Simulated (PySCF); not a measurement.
From one molecule to another.

First species: C4H12N2OSi.
SMILES with atom numbers: `[CH3:1][CH2:2][NH:3][C:4](=[O:5])[SiH2:6][NH:7][CH3:8]` (hydrogens: H9, H10, H11 on C1; H12, H13 on C2; H14 on N3; H15, H16 on Si6; H17 on N7; H18, H19, H20 on C8)

Second species: C6H11N.
InChI=1S/C6H11N/c1-2-7-5-3-4-6-7/h2H,1,3-6H2

Levels: PBE0/pcSseg-1 for HOMO energy, LUMO energy and HOMO–LUMO gap. Geometries: GFN2-xTB. Each species is one conformer at its optimised geometry, gas phase, non-relativistic unless stated. Electronic properties by PySCF.

The conformers computed, where there is a choice (atom-mapped SMILES and torsion angles):
- `[CH3:1][CH2:2][NH:3][C:4](=[O:5])[SiH2:6][NH:7][CH3:8]`: C1–C2–N3–C4 112°, C2–N3–C4–O5 4°, N3–C4–Si6–N7 35°, C4–Si6–N7–C8 56°

The conformers of `C=CN1CCCC1` aren't listed.

Values for the first species:

| Quantity | Value |
| --- | --- |
| HOMO energy | -6.64 eV |
| LUMO energy | -0.08 eV |
| HOMO–LUMO gap | 6.56 eV |

Estimate the same properties for the second species, and the change in each.

```tsv
property	first	second	second less first
HOMO energy	-6.64 eV	-5.27 eV	+1.37 eV
LUMO energy	-0.08 eV	1.21 eV	+1.29 eV
HOMO–LUMO gap	6.56 eV	6.48 eV	-0.08 eV
```

Timing: of two timed runs behind this (PBE0/pcSseg-1 NMR shielding; inputs of 18 to 20 atoms), the shorter needed 24 s of wall time and the longer 97 s, on one thread of Intel Xeon at 2.5 GHz (where recorded). Some hosts were shared with other jobs.
